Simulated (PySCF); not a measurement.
NICS in one family of compounds.

NICS is the negative of the GIAO shielding at a point without a nucleus: at the ring centre (0) and 1 Å above and below it (1); zz is the component along the ring normal. Level: GIAO PBE0/pcSseg-1 (PySCF, non-relativistic, gas phase) on the PBE0-D3(BJ)/def2-SVP geometries, one conformer each. Atom numbers follow the mapped SMILES.

Problem. Order these rings by mean NICS(1)zz, lowest (most negative) first (ppm).
A. ring C5–C6–C7–C8–O9 in `[O:1]=[S:2](=[O:3])([OH:4])[c:5]1[cH:6][cH:7][cH:8][o:9]1`
B. ring C4–C5–C6–C7–O8 in `[CH3:1][N:2]([CH3:3])[c:4]1[cH:5][cH:6][cH:7][o:8]1`
C. ring C2–C3–C4–C5–O6 in `[BH2:1][c:2]1[cH:3][cH:4][cH:5][o:6]1`

Solution. C (-27.2), A (-26.0), B (-21.9).

```
           SMILES                                               ring  NICS(0)  NICS(1)  NICS(1)zz  HOMA  rms pucker (Å)  ring atoms with four or more neighbours
         Bc1ccco1  5-membered ring with O; formal bonds all aromatic    -10.7    -10.6      -27.2  0.45            0.00                                        0
O=S(=O)(O)c1ccco1  5-membered ring with O; formal bonds all aromatic    -12.7    -10.6      -26.0  0.46            0.00                                        0
     CN(C)c1ccco1  5-membered ring with O; formal bonds all aromatic    -11.5     -8.9      -21.9  0.31            0.00                                        0
```

NICS(0) gives another order. The isotropic NICS(1) ties some rings at the printed digit and otherwise keeps the order. HOMA uses Krygowski's 1993 parameters. NICS(1) and NICS(1)zz are means over the two faces.

Cost: 3 timed runs behind this (PBE0/pcSseg-1 NMR shielding; inputs of 11 to 17 atoms) took 16 to 25 s of wall time each, on one thread (processor not recorded).
